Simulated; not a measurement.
Results at the PBE0-D4/def2-TZVP geometry: LUMO energy (B3LYP/def2-TZVPP) -2.59 eV; HOMO energy (PBE/def2-TZVPP) -5.89 eV; size of the dipole moment (B3LYP/def2-TZVPP) 0.18 D.

Task: Which molecule gave them?
A. `C[Si](C)(N)S`
B. `C#C[SiH2][CH](F)[AlH2]`
C. `[SiH3][B](Cl)[GaH2]`
D. `Cl[SiH]1CO[SiH2]1`

Result: C. The others give `C[Si](C)(N)S`: 0.13, -5.70, 1.24; `Cl[SiH]1CO[SiH2]1`: -0.83, -6.56, 0.77; `C#C[SiH2][CH](F)[AlH2]`: -1.34, -5.95, 2.20.

B3LYP here is the variant with VWN-RPA as its local correlation; programs differ in this.

Wall-clock time of a run on species here: PBE0-D4/def2-TZVP vibrational analysis, 3.2 min. It ran on 4 threads of Arm Neoverse N1. Shared host; development build.
